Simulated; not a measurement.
Basis sets compared for (MeBe-mu-H)2 (C2H8Be2). Charge 0, multiplicity 1. Geometry PBE-D4/def2-TZVP. The program on 2 threads of Arm Neoverse V1 on a shared host; times are rough, and most runs start from earlier orbitals.

```tsv
atom	x (Å)	y (Å)	z (Å)
Be1	-0.391	-0.765	0.529
C2	-1.031	-2.030	1.446
H3	-0.276	0.697	0.787
Be4	0.403	0.753	-0.536
C5	1.032	2.029	-1.448
H6	0.289	-0.708	-0.794
H7	-1.238	-2.939	0.861
H8	-1.962	-1.749	1.966
H9	-0.322	-2.325	2.241
H10	0.250	2.444	-2.110
H11	1.859	1.724	-2.108
H12	1.387	2.870	-0.832
```

Binding counts from free atoms (Be singlet, C triplet, H doublet) in the same basis, without a counterpoise term.

| level | functions | energy (Eh) | HOMO (eV) | LUMO (eV) | binding per atom (eV) | wall time |
| --- | --- | --- | --- | --- | --- | --- |
| PBE-D4/def2-SVP | 86 | -110.2411 | -6.71 | -2.59 | 3.46 | 1 s |
| PBE0-D4/def2-SVP | 86 | -110.2787 | -8.11 | -1.81 | 3.44 | 0.95 s |

**Question.** Estimate the rows for PBE-D4/def2-TZVP, PBE0-D4/def2-TZVP.

**Answer.** 
```
            level  functions  energy (Eh)  HOMO (eV)  LUMO (eV)  binding per atom (eV)  wall time
 PBE-D4/def2-TZVP        148    -110.3662      -6.78      -2.63                   3.45      1.6 s
PBE0-D4/def2-TZVP        148    -110.4006      -8.13      -1.81                   3.43      1.8 s
```
